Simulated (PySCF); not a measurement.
Structure revision by computed shifts

A compound C$_{7}$H$_{12}$FNSi gives the data below (simulated from a calculation) and was assigned the structure `C[C@@]1(F)CC[SiH2][C@H](C#N)C1`.

13C{1H} NMR (computed): δ 166.8 (C), 123.9 (CH), 121.4 (C), 77.8 (CH2), 33.2 (CH2), 28.4 (CH2), 15.7 (CH3).

1H NMR (400 MHz, computed): δ 5.34 (m, 1H), 5.10 (m, 2H), 4.65 (m, 2H), 3.02 (s, 2H), 2.42 (q, 2H), 1.15 (t, 3H).

PySCF calculation with shielding tensors at PBE0/pcSseg-1 (GIAO) and structure optimised with GFN2-xTB; one averaged value for each set of equivalent atoms, isolated molecule, non-relativistic Hamiltonian, single conformer.

References, each an isolated molecule treated in the same way: 1H and 13C vs TMS.

Q: Compare with the shifts computed for the proposed structure, pairing carbons in order of shift.

A: Atoms are numbered as in `[CH3:1][C@@:2]1([F:3])[CH2:4][CH2:5][SiH2:6][C@H:7]([C:8]#[N:9])[CH2:10]1`; H(Xn) means a hydrogen on atom n.

| atom | computed for proposal | given list | difference |
| --- | --- | --- | --- |
| C8 | 125.2 | 166.8 | -41.6 |
| C2 | 96.9 | 123.9 | -27.0 |
| C10 | 43.1 | 121.4 | -78.3 |
| C4 | 38.2 | 77.8 | -39.6 |
| C1 | 23.8 | 33.2 | -9.4 |
| C7 | 8.7 | 28.4 | -19.7 |
| C5 | 8.1 | 15.7 | -7.6 |

The rms difference is 39.1 ppm and the largest -78.3 ppm at C10 (sp3 CH2 in a ring). The carbon types in order of shift don't match either: C, C, CH2, CH2, CH3, CH, CH2 for the proposal against C, CH, C, CH2, CH2, CH2, CH3 in the data. The proposal doesn't fit.

Q: Which isomer fits?

A: `C(=C(/CC)CC#N)/[SiH2]CF`.

1. Carbon types of the structure: 2 × C, 1 × CH, 3 × CH2, 1 × CH3, leaving 2 H on heteroatoms.
2. δC 166.8: fully substituted alkene carbon.
3. δC 123.9: alkene CH; the olefinic region.
4. δC 121.4: nitrile carbon; this is the usual window of a C≡N carbon, which has no attached hydrogen.
5. δC 77.8: sp3 CH2 bonded to F and Si; the inductive effect lowers its shielding.

This is the structure that produced the data.

Splittings by 19F in the carbon and heteronuclear signals aren't shown, as no couplings were computed. Shifts are as computed. Against solution values, carbons near 30 ppm lie about +3 ppm off and those near 130 ppm about +5 ppm. Of 1309 compounds with measured shifts, 239 miss one by over three times the rms of a fit or turn the order of signals round; such compounds aren't used in these exercises. No couplings were computed; multiplicities are counted from neighbouring protons, with m where these are inequivalent, close in shift, in a saturated or five-membered ring or joined by F or P, and br s for small geminal =CH2 splittings.

Time and hardware: of two timed runs behind this (PBE0/pcSseg-1 NMR shielding; inputs of 22 atoms), the shorter took 60 s of wall time and the longer 1.7 min, on one thread of Arm Neoverse N1 (where recorded). Some hosts were shared, so the times are rough.
